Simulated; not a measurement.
Isolated molecules relaxed with PBE0-D4/def2-TZVP; ΔE leaves out vibrations. CCSD(T)/CBS is the MP2 limit (def2-TZVPP, def2-QZVPP) plus CCSD(T) − MP2 in def2-TZVPP, frozen cores. This one scheme is used for every species. Functionals use def2-TZVPP. One conformer a species, not always the lowest.

Consider the cleavage of the Si–P bond: `CN[SiH](P)S` + NH₃ → `CN[SiH](N)S` + PH₃.

```csv
level,ΔE (kcal/mol),difference from CCSD(T)/CBS
r2SCAN-D4,-9.2,0.4
PBE0-D4,-7.5,2.1
ωB97M-V,-10.7,-1.1
B2PLYP,-11.1,-1.5
r2SCAN,-9.4,0.2
MP2/def2-TZVPP,-10.0,-0.4
CCSD(T)/def2-TZVPP,-10.4,-0.8
HF/CBS(def2),-15.1,-5.5
MP2/CBS(def2),-9.2,0.4
CCSD/CBS(def2),-10.5,-0.9
CCSD(T)/CBS,-9.6,0
```

Largest T1 diagnostic among the species: 0.013.

From PBE to PBE0 (25 % exact exchange), in def2-TZVPP and without D4, ΔE moves by −1.1 kcal/mol. The D4 term adds +1.8 kcal/mol with B3LYP and +1.0 kcal/mol with PBE0; it sums over pairs of atoms, weighted by their polarisabilities, and B3LYP, whose exchange is more repulsive, gets the larger term.

CCSD(T)/CBS has its own doubt, a few kJ/mol and more with outer-core shells, so smaller differences from it don't rank the levels.

B3LYP here is the variant with VWN-RPA as its local correlation; programs differ in this.

Wall-clock times of runs on species here (4 to 13 atoms): PBE0-D4/def2-TZVPP single point (4 runs), 0.46 to 4 s each; CCSD(T)/def2-TZVPP single point (4 runs), 1 s to 4.1 min each. They ran on 2 to 4 threads of various AMD EPYC and Arm Neoverse processors (where recorded). Some hosts were shared with other jobs. The program was a development build.
